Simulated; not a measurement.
`B[O][SnH2][BH]O` + `CC(N)O` → `BNC(C)O` + `O[BH][SnH2][OH]`  (ligand exchange at a B–O bond)

Isolated molecules relaxed with PBE0-D4/def2-TZVP; ΔE leaves out vibrations. CCSD(T)/CBS adds triple-zeta CCSD(T) − MP2 to the extrapolated MP2 energy (def2 sets, frozen cores). Functionals use def2-TZVPP. B3LYP here is the variant with VWN-RPA as its local correlation; programs differ in this. Elements past krypton have def2 core potentials. For Sn outer-core shells are correlated without core-valence functions, which leaves a few kJ/mol of doubt a bond. One conformer a species, not always the lowest.

```
             level  ΔE (kcal/mol)  difference from CCSD(T)/CBS
            PBE-D4            2.5                          0.5
         r2SCAN-D4            2.9                          0.9
           PBE0-D4            2.0                          0.0
          B3LYP-D4            3.0                          1.0
           ωB97X-V            2.3                          0.3
           ωB97M-V            2.4                          0.4
               PBE            2.3                          0.3
            r2SCAN            2.9                          0.9
              PBE0            1.8                         -0.2
             B3LYP            2.7                          0.7
    MP2/def2-TZVPP            2.1                          0.1
   CCSD/def2-TZVPP            2.2                          0.2
CCSD(T)/def2-TZVPP            2.5                          0.5
    MP2/def2-QZVPP            1.9                         -0.1
     MP2/CBS(def2)            1.6                         -0.4
    CCSD/CBS(def2)            1.7                         -0.3
       CCSD(T)/CBS            2.0                            0
```

Largest T1 diagnostic among the species: 0.016.

CCSD(T)/CBS has its own doubt, a few kJ/mol and more with outer-core shells, so smaller differences from it don't rank the levels.

Wall-clock times of runs on species here (9 to 13 atoms): PBE-D4/def2-TZVPP single point (4 runs), 1.6 to 2.8 s each; B3LYP-D4/def2-TZVPP single point (4 runs), 2.7 to 4.5 s each; wB97X-V/def2-TZVPP single point (4 runs), 4.5 to 8.5 s each; wB97M-V/def2-TZVPP single point (4 runs), 6.5 to 13 s each; PBE0-D4/def2-TZVP relaxation (4 runs), 19 to 42 s each; CCSD(T)/def2-TZVPP single point (4 runs), 63 s to 4.5 min each. They ran on 2 to 4 threads of Arm Neoverse V2 or Intel Xeon Platinum 8375C. The hosts were shared, so the times are rough. The program was a development build.
